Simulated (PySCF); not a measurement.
PySCF was given this input:
```python
from pyscf import gto, scf, mcscf, mp
import numpy

mol = gto.Mole()
mol.atom = '''
    C    -0.65342719    1.12785033   -0.67385261
    C     0.76040020    1.24983573   -0.11310605
    C     1.45803252   -0.10713894   -0.12551185
    C     0.65342719   -1.12785033    0.67385261
    C    -0.76040020   -1.24983573    0.11310605
    C    -1.45803252    0.10713894    0.12551185
    H    -0.60183522    0.80966496   -1.71793221
    H    -1.15095342    2.09982864   -0.64473480
    H     1.33401528    1.96908217   -0.70197983
    H     0.71121256    1.62146226    0.91328576
    H     1.55708191   -0.45308207   -1.15726686
    H     2.46236684   -0.01359637    0.29363537
    H     1.15095342   -2.09982864    0.64473480
    H     0.60183522   -0.80966496    1.71793221
    H    -1.33401528   -1.96908217    0.70197983
    H    -0.71121256   -1.62146226   -0.91328576
    H    -1.55708191    0.45308207    1.15726686
    H    -2.46236684    0.01359637   -0.29363537
'''
mol.basis = 'sto-3g'
mol.verbose = 4
mol.build()

mf = scf.RHF(mol)
mf.kernel()
mc = mcscf.CASSCF(mf, 3, 2)
mc.fix_spin_(ss=0.0)
noons, natorbs = mcscf.addons.make_natural_orbitals(mp.MP2(mf).run())
mc.kernel(natorbs)
occ = numpy.linalg.eigvalsh(mc.fcisolver.make_rdm1(mc.ci, mc.ncas, mc.nelecas))[::-1]
ss = mc.fcisolver.spin_square(mc.ci, mc.ncas, mc.nelecas)[0]
print('natural occupations', occ.round(4), ' <S^2>', round(ss, 4))
```

### Question
What does this run give for the total energy, SCF-reference HOMO energy, natural occupations of the active orbitals, SCF-reference Mulliken (on the basis functions themselves) charges in atom order, SCF-reference HOMO-LUMO gap, number of basis functions?

### Answer

```yaml
total_energy: -231.4841 Eh
SCF-reference HOMO energy: -10.44 eV
natural_occupations_of_the_active_orbitals: 2.00, 0.00, 0.00
SCF-reference Mulliken (on the basis functions themselves) charges in atom order: C1 -0.10, C2 -0.10, C3 -0.10, C4 -0.10, C5 -0.10, C6 -0.10, H7 0.05, H8 0.05, H9 0.05, H10 0.05, H11 0.05, H12 0.05, H13 0.05, H14 0.05, H15 0.05, H16 0.05, H17 0.05, H18 0.05
SCF-reference HOMO-LUMO gap: 26.18 eV
number_of_basis_functions: 42
```
